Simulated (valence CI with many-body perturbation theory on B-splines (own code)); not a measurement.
# Level structure of Hs⁴²⁺

Calculated by valence CI with perturbative core correlation (CI+MBPT): six valence electrons over a frozen Dirac-Fock core [Kr] 4d10 4f14, a basis of 9 s, 9 p, 8 d, 6 f, 3 g, 1 h functions for each j, with the one-electron correlation potential Σ1, the two-electron term Σ2, the three-electron term Σ3, Breit, model QED; selected CI, second order for the rest, scaled by the run's own slope (own B-spline code, finite nucleus).

The last digits are not significant, and no measured levels were compared; by estimate large intervals hold to a few tenths of a per cent, small ones and those within an open d or f shell to about a per cent. The list stops below the first excitations out of the core. The start configuration was taken from a lighter ion of the sequence.

Levels 1 to 16 of 16, with energies above the lowest level, (5s^2 5p1/2^2 5p3/2^2) J=2. "Leading %" is the weight of the configuration and term that name the level; weights of strongly mixed levels are sums over their largest components and can fall short, and the name can then belong to a minority configuration. In the jj column 3d3/2^4 stands for four electrons in 3d with j = 3/2.

| No. | Configuration | Term | J | E (eV) | Leading % | Leading jj | g |
| --- | --- | --- | --- | --- | --- | --- | --- |
| 1 | 5s2 5p4 | 3P | 2 | 0.00 | 68 | 5s^2 5p1/2^2 5p3/2^2 (100 %) | 1.335 |
| 2 | 5s2 5p4 | 1S | 0 | 7.34 | 65 | 5s^2 5p1/2^2 5p3/2^2 (99 %) |  |
| 3 | 5s2 5p3 5d | 3D° | 2 | 154.65 | 32 | 5s^2 5p1/2^2 5p3/2 5d3/2 (99 %) | 1.048 |
| 4 | 5s2 5p3 5d | 3P° | 0 | 156.83 | 64 | 5s^2 5p1/2^2 5p3/2 5d3/2 (100 %) |  |
| 5 | 5s2 5p3 5d | 3D° | 1 | 157.72 | 34 | 5s^2 5p1/2^2 5p3/2 5d3/2 (99 %) | 1.105 |
| 6 | 5s2 5p3 5d | 3F° | 3 | 157.99 | 28 | 5s^2 5p1/2^2 5p3/2 5d3/2 (98 %) | 1.088 |
| 7 | 5s2 5p3 5d | 3F° | 4 | 190.83 | 51 | 5s^2 5p1/2^2 5p3/2 5d5/2 (100 %) | 1.253 |
| 8 | 5s2 5p3 5d | 3D° | 2 | 194.50 | 34 | 5s^2 5p1/2^2 5p3/2 5d5/2 (98 %) | 1.235 |
| 9 | 5s2 5p3 5d | 3D° | 3 | 202.73 | 45 | 5s^2 5p1/2^2 5p3/2 5d5/2 (98 %) | 1.213 |
| 10 | 5s2 5p4 | 3P | 1 | 204.34 | 99 | 5s^2 5p1/2 5p3/2^3 (99 %) | 1.498 |
| 11 | 5s2 5p3 5d | 3D° | 1 | 205.76 | 34 | 5s^2 5p1/2^2 5p3/2 5d5/2 (99 %) | 1.060 |
| 12 | 5s2 5p4 | 1D | 2 | 207.70 | 67 | 5s^2 5p1/2 5p3/2^3 (99 %) | 1.157 |
| 13 | 5s 5p5 | 3P° | 2 | 310.24 | 95 | 5s 5p1/2^2 5p3/2^3 (95 %) | 1.491 |
| 14 | 5s2 5p2 5d2 | 3F | 2 | 311.87 | 40 | 5s^2 5p1/2^2 5d3/2^2 (99 %) | 0.772 |
| 15 | 5s2 5p2 5d2 | 3P | 0 | 319.07 | 58 | 5s^2 5p1/2^2 5d3/2^2 (99 %) |  |
| 16 | 5s 5p5 | 1P° | 1 | 320.35 | 57 | 5s 5p1/2^2 5p3/2^3 (92 %) | 1.174 |

The ionisation energy to 5s2 5p3 2P°_3/2 of the next ion comes out as 1667.2 eV. All 16 levels together are meant to be complete up to 328.35 eV.

The run behind this needed 7.2 min of wall time on one thread of Intel Xeon at 2.3 GHz. The host was shared with other jobs, which can slow a run.
